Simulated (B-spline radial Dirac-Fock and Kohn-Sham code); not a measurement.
Magnetic form factor of the 4d shell of Np⁵³⁺

System: Np⁵³⁺ in the configuration 1s2 2s2 2p6 3s2 3p6 3d10 4s2 4p6 4d4.

Calculated with a radial finite-basis atomic code, using configuration-average Dirac-Fock orbitals. ⟨j_K⟩ is the integral of the 4d radial density with the spherical Bessel function j_K(4πsr), s = sin θ/λ.

```
s (Å⁻¹)    ⟨j0⟩    ⟨j2⟩    ⟨j4⟩
      0  1.0000  0.0000  0.0000
   0.05  0.9981  0.0008  0.0000
    0.1  0.9923  0.0031  0.0000
   0.15  0.9827  0.0069  0.0000
    0.2  0.9694  0.0122  0.0001
   0.25  0.9525  0.0188  0.0001
    0.3  0.9322  0.0268  0.0003
   0.35  0.9087  0.0359  0.0005
    0.4  0.8823  0.0460  0.0008
   0.45  0.8531  0.0570  0.0013
    0.5  0.8215  0.0688  0.0019
    0.6  0.7522  0.0939  0.0038
    0.7  0.6767  0.1201  0.0066
    0.8  0.5978  0.1458  0.0106
    0.9  0.5178  0.1700  0.0159
      1  0.4392  0.1915  0.0225
    1.1  0.3639  0.2094  0.0304
    1.2  0.2939  0.2229  0.0393
    1.4  0.1741  0.2359  0.0597
    1.6  0.0860  0.2301  0.0813
```

Radial moments of the shell: ⟨r²⟩ = 0.1054, ⟨r⁴⟩ = 0.01618, ⟨r⁶⟩ = 0.003243 in powers of bohr.
